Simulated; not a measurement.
Values are calculated unless marked as measured or tabulated.
Species: No CII. Configuration: 1s1 (the NIST ground configuration).

Code: a radial shooting solver on a logarithmic mesh with Libxc functionals. Model: scalar-relativistic Kohn-Sham, LB94 model potential, spin-polarised, spherical densities, finite nucleus; open shells are filled with parallel spins first (spin-orbit coupling, left out, can overturn this in heavy ions); Fermi nuclear charge, rms radius 5.9 fm (estimated from 0.836 A^(1/3) + 0.57 fm).

Energy parts (eV):
kinetic: 250138.12
electron-nucleus: -419327.46
Hartree: 1147.71
(The LB94 potential has no energy functional, so no total or exchange-correlation energy is given.)

Orbitals (lengths in bohr, moments of r in powers of bohr; r(max) is where P^2 peaks):
orbital  occ.  eigenvalue (eV)  <1/r>    r(max)
1s up       1        -168980.9  151.2  0.006579

The highest occupied level is 1s up at -168981 eV. The electron density at the nucleus is 6.83e+06 e/bohr^3 (large components only). Spin moment in Bohr magnetons: 1.

Timing: the run behind this took 0.05 s on one thread (processor not recorded).
